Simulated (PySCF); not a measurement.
Bonds broken one at a time in the series cyclopropyl-X. Isolated molecules, 0 K electronic values unless said otherwise. One relaxed conformer stands for each flexible species; it need not be the lowest. Strings in code marks are SMILES.

Method: PBE-D3(BJ)/def2-TZVP // TPSSh-D3(BJ)/def2-TZVP (PySCF). 

```tsv
species	dipole moment (D)
whole molecule (`ClC1CC1`)	1.87
whole molecule (`BrC1CC1`)	1.95
whole molecule (`C1(C#N)CC1`)	4.31
whole molecule (`O=CC1CC1` (O–C–C–C torsion 147°))	–
whole molecule (`S(C1CC1)C` (C–S–C–C torsion 144°))	–
radical fragment (`C1CC1[S]`)	2.45
whole molecule (`C=CC1CC1` (C–C–C–C torsion 146°))	–
whole molecule (`C1CC1B`)	–
```
